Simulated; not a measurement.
Values are calculated unless marked as measured or tabulated.
Question: Species: Am54+. Configuration: [Kr] 4d5 (the NIST ground configuration). Level of theory: scalar-relativistic Kohn-Sham, Slater X-alpha with alpha = 0.596, spin-polarised, spherical densities, point nucleus; open shells are filled with parallel spins first (spin-orbit coupling, left out, can overturn this in heavy ions) (a radial shooting solver on a logarithmic mesh with Libxc functionals). Some entries of the table are withheld. Estimate them.

| orbital | occ. | eigenvalue (hartree) | r(max) (bohr) | <r^2> (bohr^2) |
|---|---|---|---|---|
| 1s up | 1 | -4715.419 | 0.007650 | 0.0002385 |
| 1s down | 1 | -4715.407 | 0.007650 | 0.0002385 |
| 2s up | 1 | -977.1902 | 0.04593 | 0.003548 |
| 2s down | 1 | -976.9353 | 0.04593 | 0.003548 |
| 2p up | 3 | -820.5408 | 0.03965 | 0.003233 |
| 2p down | 3 | -820.3136 | 0.03964 | 0.003232 |
| 3s up | 1 | -324.3799 | 0.1298 | 0.02234 |
| 3s down | 1 | -324.2009 | 0.1298 | 0.02233 |
| 3p up | 3 | -280.9763 | 0.1332 | 0.02410 |
| 3p down | 3 | -280.7825 | 0.1332 | 0.02407 |
| 3d up | 5 | -246.2676 | 0.1087 | (1) |
| 3d down | 5 | -246.0247 | 0.1088 | (2) |
| 4s up | 1 | -148.6913 | 0.2772 | 0.08968 |
| 4s down | 1 | -148.0793 | 0.2771 | 0.08971 |
| 4p up | 3 | -132.9400 | 0.2931 | 0.1003 |
| 4p down | 3 | -132.3377 | 0.2931 | 0.1005 |
| 4d up | 5 | -119.2056 | 0.2882 | 0.1002 |
| 4d down | 0 | -118.5999 | 0.2881 | 0.1004 |

Answer: 
(1) 3d up <r^2> (bohr^2): 0.01994
(2) 3d down <r^2> (bohr^2): 0.01992

Run time: the run behind this needed 0.25 s (wall time) on one thread (processor not recorded).
